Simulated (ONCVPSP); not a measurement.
Pseudopotential generation for Th (Z = 90): ONCV, PBEsol, fully relativistic.

ONCVPSP 4.0.1 input, shortened (lines: element, Z, core and valence counts, functional; n l f; lmax; l rc ep ncon nbas qcut; lloc lpopt rc5 dvloc0; l nproj debl; icmod fcfact rcfact), PBEsol, fully relativistic:

```
  Th 90.00   12    6  -116133      upf
    1    0    2.00
    2    0    2.00
    2    1    6.00
    3    0    2.00
    3    1    6.00
    3    2   10.00
    4    0    2.00
    4    1    6.00
    4    2   10.00
    4    3   14.00
    5    0    2.00
    5    1    6.00
    5    2   10.00
    6    0    2.00
    6    1    6.00
    6    2    2.00
    7    0    1.50
    7    1    0.50
    3
    0    2.25    0.00    4    8    4.50
    1    2.65    0.00    4    8    6.30
    2    1.75    0.00    4    8    7.50
    3    2.00    0.22    3    6    4.90
    4    5    1.35    0.00
    0    2    2.10
    1    2    0.60
    2    2    3.80
    3    2    0.40
    1    0.50    0.00
```

Open shells are filled in proportion to 2j + 1.

In the f channel the program set the typed energies aside and used -0.149, 0.251 Ha (j = l + 1/2; the other j can differ).

All-electron outer shells of the reference configuration (PBEsol, scalar-relativistic, ld1.x):

```
shell  level (eV)  outermost node (bohr)  outermost maximum (bohr)
   5p     -191.18                   0.42                      0.73
   5d      -91.55                   0.44                      0.83
   6s      -46.64                   0.81                      1.40
   6p      -24.02                   0.93                      1.67
   7s       -4.87                   1.82                      3.49
   6d       -3.63                   1.12                      2.40
   7p       -1.56                   2.26                      4.83
```

(1) Estimate the cutoffs (Ha) at which the residual kinetic energy of the hardest occupied pseudo-wave falls to 1 and 0.1 mHa per electron.

(2) Does the potential have ghost states?

(3) Tests: 5d10 6s2 6p6 6d2 7s2 7p0; 5d10 6s2 6p6 6d2 7s1 7p0; 5d10 6s2 6p6 6d2 7s0 7p0; 5d10 5f1 6s2 6p6 6d2 7s0 7p0. Which has the largest error in its energy relative to the reference configuration, and how large is it?

Results:

(1) 27 Ha and 66 Ha.

(2) Ghosts flagged at negative energy: s at -111.8 eV, p3/2 at -4.6 eV (a further GHOST(-) flag falls on a real empty level of the atom); GHOST(+) flagged for p1/2 at 34.3 eV. A true bound ghost makes a file unfit for plane-wave use.

(3) 5d10 5f1 6s2 6p6 6d2 7s0 7p0, with +203 meV (all-electron minus pseudo) on +6.57 eV.

The ONCVPSP run behind this took 9 s of wall time on one thread (processor not recorded).
